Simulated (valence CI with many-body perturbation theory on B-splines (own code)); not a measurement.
Hs LXXVI: one-electron terms

Method: relativistic CI+MBPT: five valence electrons over a frozen Dirac-Fock core [Ar] 3d10, a basis of 9 s, 9 p, 8 d, 6 f, 3 g, 1 h functions for each j, with the one-electron correlation potential Σ1 (screened to all orders), the two-electron term Σ2, the three-electron term Σ3, Breit, model QED; selected single and double excitations, second order for the rest (own B-spline code, finite nucleus).

No measured spectrum was set against this ion. As an estimate, large intervals hold to a few tenths of a per cent, small ones and those within an open d or f shell to about a per cent. Among the levels kept, up to 560 cm⁻¹ of a level comes from second order outside the variational space, and about a tenth of that is noise between levels of different J, which matters for small intervals.

These are the spectroscopic orbitals of the CI (the correlating ones are not listed), shaped by the core and the other valence electrons. h is the expectation value of the core's Dirac-Fock operator, without the valence repulsion; Σ1 is computed up to l = 3 at one energy for each symmetry, that of its lowest orbital but kept below the first core excitation, so for empty shells it is not the orbital's own correlation shift; Breit and QED include the response of the core.

| Orbital | h (hartree) | Σ1 (cm⁻¹) | Breit (cm⁻¹) | QED (cm⁻¹) | ⟨r⟩ (bohr) |
| --- | --- | --- | --- | --- | --- |
| 4s1/2 | -270.45 | -19141 | 77042 | 56010 | 0.2245 |
| 5s1/2 | -162.41 | -6916 | 34225 | 25920 | 0.3762 |
| 6s1/2 | -108.23 | -3362 | 17778 | 13899 | 0.5684 |
| 7s1/2 | -77.244 | -1918 | 10559 | 8330 | 0.7995 |
| 4p1/2 | -263.22 | -21454 | 120015 | 12362 | 0.2188 |
| 5p1/2 | -158.86 | -7806 | 54057 | 5734 | 0.3733 |
| 6p1/2 | -106.26 | -3840 | 27987 | 3108 | 0.5675 |
| 7p1/2 | -76.036 | -2205 | 16739 | 1873 | 0.8009 |
| 4p3/2 | -233.87 | -14842 | 52160 | 12624 | 0.2487 |
| 5p3/2 | -144.85 | -6087 | 24550 | 6080 | 0.4114 |
| 6p3/2 | -98.497 | -3156 | 15849 | 3381 | 0.6138 |
| 7p3/2 | -71.298 | -1866 | 9669 | 2073 | 0.8555 |
| 4d3/2 | -223.8 | -18581 | 48679 | -1106 | 0.2349 |
| 5d3/2 | -139.95 | -7326 | 23172 | -408 | 0.4017 |
| 6d3/2 | -95.754 | -3763 | 12856 | -194 | 0.6077 |
| 4d5/2 | -218.31 | -16289 | 31591 | 1193 | 0.2423 |
| 5d5/2 | -137.23 | -6397 | 14428 | 689 | 0.4108 |
| 6d5/2 | -94.213 | -3287 | 8102 | 418 | 0.6185 |
| 4f5/2 | -208.14 | -17288 | 23745 | -1704 | 0.2142 |
| 5f5/2 | -132.62 | -5681 | 10004 | -803 | 0.3875 |
| 4f7/2 | -206.35 | -15539 | 11863 | -495 | 0.2175 |
| 5f7/2 | -131.65 | -5155 | 5093 | -198 | 0.3913 |
| 5g7/2 | -129.07 |  | 1438 | -243 | 0.3507 |
| 5g9/2 | -128.62 |  | 334 | 42.1 | 0.3528 |

Among the shells of the start configuration 4s2 4p3, Σ1 is largest in size for 4p1/2, where it is 0.037 % of h.

Lowest root of each symmetry, sizes in configuration state functions:

```tsv
J	Parity	Roots	Reference	Variational	Second order	Change by selected CI (cm⁻¹)	Change by second order (cm⁻¹)
1/2	even	6	54	39997	321220	-22041	-19
3/2	even	8	91	39994	691173	-26853	-45
5/2	even	8	103	39991	845579	-28498	-99
7/2	even	4	88	39989	824386	-22540	-147
9/2	even	2	62	39989	692019	-22345	-75
1/2	odd	8	23	39995	413021	-25774	-35
3/2	odd	13	38	39999	832727	-24219	-79
5/2	odd	12	39	39984	921931	-37034	-236
7/2	odd	10	31	39998	1081396	-38884	-193
9/2	odd	5	16	39978	992931	-27897	-250
11/2	odd	1	5	24527	467818	-42862	-37
```

Timing: the calculation behind this took 4.3 min (wall time) on one thread of Arm Neoverse V1. The host was shared with other jobs.
